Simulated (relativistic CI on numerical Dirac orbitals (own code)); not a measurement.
Radial Dirac CI calculation of Nd⁺.

Command:

```sh
python run_levels.py task.json out
```

Input:

```
atom Nd  Z=60  charge=1  electrons=59
nucleus A=142  rms_radius_fm=4.9123
hamiltonian dirac-coulomb  breit=on  qed=off  c_scale=1.25
orbitals kli  potential=per-configuration
slater_scale 1
correlation none
mixing on
grid step=0.0125 r_max=129.7
scf mixing=0.05 start=green max_iterations=150 tolerance=2e-08 node_fill=0.05
configurations
  [Xe] 4f4 6s
  [Xe] 4f3 6s2
end
```

Output:

```
SCF 1: [Xe] 4f4 6s
 iter      energy (Ha)   residual   last orbital (Ha)
    1     -9488.755721   1.16e+00     -0.44065
    2     -9489.663176   1.07e+00     -0.43210
    3     -9493.159712   5.52e-01     -0.36702
    4     -9489.961426   9.16e-01     -0.36137
    5     -9488.680071   1.09e+00     -0.36104
    6     -9492.784051   6.37e-01     -0.37545
    7     -9494.095159   2.36e-01     -0.39395
    8     -9494.102401   2.26e-01     -0.39449
    9     -9494.102706   2.25e-01     -0.39455
   10     -9494.053512   2.58e-01     -0.43012
   11     -9493.779606   3.98e-01     -0.44309
   12     -9493.885567   3.90e-01     -0.40027
   13     -9493.855867   3.99e-01     -0.39977
   14     -9493.831764   3.48e-01     -0.48099
   15     -9493.999877   2.21e-01     -0.51698
   16     -9494.011594   1.76e-01     -0.53267
   17     -9494.007280   1.86e-01     -0.57524
   18     -9494.096296   9.98e-02     -0.56658
   19     -9494.095510   1.01e-01     -0.56683
   20     -9494.082814   1.21e-01     -0.55384
   21     -9494.086081   1.16e-01     -0.56325
   22     -9494.040600   1.44e-01     -0.58520
   23     -9494.136462   1.17e-01     -0.56549
   24     -9494.105520   8.58e-02     -0.53320
   25     -9494.118051   6.34e-02     -0.56937
   26     -9494.112044   5.70e-02     -0.57508
   27     -9494.115059   5.65e-02     -0.56840
   28     -9494.130128   4.23e-02     -0.55150
      ... 71 steps not shown
SCF 2: [Xe] 4f3 6s2
 iter      energy (Ha)   residual   last orbital (Ha)
   24     -9494.094831   1.37e-05     -0.40274
   25     -9494.094831   1.22e-05     -0.40275
   26     -9494.094830   1.03e-05     -0.40275
   27     -9494.094830   8.81e-06     -0.40275
   28     -9494.094830   7.75e-06     -0.40275
   29     -9494.094830   8.96e-07     -0.40275
   30     -9494.094830   8.37e-07     -0.40275
   31     -9494.094830   2.42e-08     -0.40275
   32     -9494.094830   2.14e-08     -0.40275
   33     -9494.094830   3.10e-08     -0.40275
   34     -9494.094830   2.36e-08     -0.40275
   35     -9494.094830   1.19e-08     -0.40275
orbital energies (Ha): 4d3/2 -4.6503  4d5/2 -4.5581  5s -1.6896  5p1/2 -1.1174  5p3/2 -1.0510  4f5/2 -0.3797  4f7/2 -0.3698  6s -0.3613
configuration averages (Ha): Dirac-Coulomb, Breit, QED
  4f4 6s                       -9494.145593    5.205268    0.000000
  4f3 6s2                      -9494.094830    5.207661    0.000000
levels: no., configuration, term, J, E (cm-1), weight
   1 4f4 6s                 6I   7/2              0.0  0.99
   2 4f4 6s                 6I   9/2            452.5  0.95
   3 4f4 6s                 6I   11/2          1046.1  0.95
   4 4f4 6s                 6I   13/2          1758.9  0.96
   5 4f4 6s                 4I   9/2           2128.8  0.95
   6 4f4 6s                 6I   15/2          2572.8  0.98
   7 4f4 6s                 4I   11/2          3090.4  0.95
   8 4f4 6s                 6I   17/2          3471.7  0.99
   9 4f4 6s                 4I   13/2          4131.3  0.96
  10 4f4 6s                 4I   15/2          5239.9  0.97
  11 4f4 6s                 6F   1/2          13275.8  0.98
  12 4f4 6s                 6F   3/2          13432.7  0.98
  13 4f4 6s                 6F   5/2          13702.5  0.97
  14 4f4 6s                 6F   7/2          14092.0  0.98
lowest total energy -9489.114602 Ha
end: converged
```

Against the reference input this run has: speed of light × 1.25, SCF mixing 0.05, QED terms off. The reference run ends at -9611.255860 Ha with Breit and QED terms. With a changed speed of light or nuclear radius the levels are not those of the real ion, and the QED model is not rescaled.

With so few configurations and no correlation, terms lie too far apart (by 10 to 50 % or more near neutrality), their order can be wrong, and levels of other configurations are missing. Terms and fine structure of an open d or f shell near neutrality can be off by tens of per cent either way. Levels that differ in their count of f electrons can be misplaced by tens of thousands of cm⁻¹.

Run time about 0.61 s of CPU on one thread of Intel Xeon Platinum 8488C (shared host).
